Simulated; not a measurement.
System: CH$_{6}$FO, charge 1, multiplicity 1. It need not be the lowest isomer of its formula. 
Structure (B3LYP-D3(BJ)/def2-TZVP minimum search):
```xyz
9

F     -0.3636    -1.2730     1.2902
H     -0.4591    -2.1881     1.4558
C      0.8331     1.1775    -0.6962
O     -0.3631     0.2708    -0.7454
H      0.7983     1.7527    -1.6148
H      1.6876     0.5106    -0.6771
H      0.7640     1.7952     0.1939
H     -1.2086     0.7444    -0.8383
H     -0.4038    -0.3885     0.0093
```
Charge +1, spin multiplicity 1.

Basis-set convergence of Hartree-Fock and MP2 correlation energies (hartree) with the program. Correlated levels leave the core frozen unless marked. Spin-orbit coupling is left out. No relativistic terms.

| basis | functions | E(HF) | E(corr, MP2) |
|---|---|---|---|
| cc-pVDZ | - | -215.40245 | -0.54323 |
| cc-pVTZ | 174 | -215.47693 | -0.69801 |
| cc-pVQZ | 345 | -215.49418 | -0.75276 |

Extrapolating the two largest sets (X = 3 and 4) as X^-3: E(corr) = (64·(-0.75276) - 27·(-0.69801))/37 = -0.7927 Eh, an estimate of the basis-set limit. The largest set recovers 95.0 % of it, the smallest 68.5 %.
